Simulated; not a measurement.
Reaction (ligand exchange at the Sn–C bond): `[SiH3][CH2][SnH2][Cl]` + `FCS` → `FC[S][SnH2][Cl]` + `C[SiH3]`

Isolated molecules relaxed with PBE0-D4/def2-TZVP; ΔE leaves out vibrations. CBS: MP2 limit from def2 TZ/QZ plus the TZ coupled-cluster correction, frozen cores. This one scheme is used for every species. Functionals use def2-TZVPP. B3LYP here is the variant with VWN-RPA as its local correlation; programs differ in this. Elements past krypton have def2 core potentials. For Sn outer-core shells are correlated without core-valence functions, which leaves a few kJ/mol of doubt a bond. One conformer a species, not always the lowest.

`[SiH3][CH2][SnH2][Cl]`:

```xyz
11

Si   -1.287   -0.830   -0.689
C     0.204    0.293   -0.811
Sn    1.271    0.548    1.020
Cl   -0.245    1.519    2.512
H    -2.288   -0.266    0.250
H    -1.921   -1.006   -2.024
H    -0.861   -2.166   -0.190
H     0.915   -0.106   -1.541
H    -0.091    1.290   -1.146
H     1.742   -0.930    1.727
H     2.562    1.654    0.892
```

`FCS`:

```xyz
6

F     0.809   -1.132   -0.634
C    -0.063   -0.083   -0.463
S     0.390    0.991    0.894
H    -1.062   -0.493   -0.314
H    -0.042    0.536   -1.362
H    -0.031    0.181    1.879
```

`FC[S][SnH2][Cl]`:

Cartesian coordinates in Å:
```
F 0.823 -1.111 -1.598
C -0.481 -0.764 -1.339
S -0.956 -1.091 0.369
Sn 0.416 0.542 1.453
Cl -0.027 2.552 0.350
H -1.137 -1.379 -1.959
H -0.607 0.293 -1.580
H 2.079 0.270 1.243
H -0.110 0.688 3.061
```

`C[SiH3]`:

Cartesian coordinates in Å:
```
C -0.209 0.878 -0.401
Si 0.187 -0.785 0.359
H 0.565 1.609 -0.159
H -1.163 1.257 -0.028
H -0.276 0.801 -1.489
H 1.489 -1.299 -0.149
H -0.867 -1.781 0.026
H 0.276 -0.679 1.841
```

| level | ΔE (kJ/mol) | difference from CCSD(T)/CBS |
| --- | --- | --- |
| PBE-D4 | -73.1 | -6.9 |
| r2SCAN-D4 | -74.3 | -8.1 |
| PBE0-D4 | -71.6 | -5.4 |
| B3LYP-D4 | -73.4 | -7.2 |
| ωB97M-V | -68.8 | -2.6 |
| r2SCAN | -74.4 | -8.2 |
| B3LYP | -73.3 | -7.1 |
| MP2/def2-TZVPP | -63.9 | 2.3 |
| SCS-MP2/def2-TZVPP | -63.4 | 2.8 |
| CCSD/def2-TZVPP | -61.7 | 4.5 |
| HF/def2-QZVPP | -71.5 | -5.3 |
| MP2/def2-QZVPP | -66.1 | 0.1 |
| SCS-MP2/def2-QZVPP | -65.7 | 0.5 |
| HF/CBS(def2) | -71.5 | -5.3 |
| MP2/CBS(def2) | -67.9 | -1.7 |
| CCSD/CBS(def2) | -65.8 | 0.4 |
| CCSD(T)/CBS | -66.2 | 0 |

Largest T1 diagnostic among the species: 0.012.

In def2-TZVPP, CCSD(T) changes the Hartree–Fock value by +9.6 kJ/mol (the triples alone add −0.4 kJ/mol) and MP2 changes it by +7.9 kJ/mol.

CCSD(T)/CBS has its own doubt, a few kJ/mol and more with outer-core shells, so smaller differences from it don't rank the levels.

Wall times of runs on species here (6 to 11 atoms): PBE-D4/def2-TZVPP single point (4 runs), 0.75 to 4.9 s each; B97M-V/def2-TZVPP single point (2 runs), 2.5 to 4.9 s each; r2SCAN-D4/def2-TZVPP single point (4 runs), 1.4 to 11 s each; wB97M-V/def2-TZVPP single point (4 runs), 2.7 to 23 s each; MP2/def2-QZVPP single point (3 runs), 7 to 37 s each; CCSD(T)/def2-TZVPP single point (4 runs), 3.9 s to 8 min each. They ran on 2 to 4 threads of various Arm Neoverse processors. The hosts were shared, so the times are rough. The program was a development build.
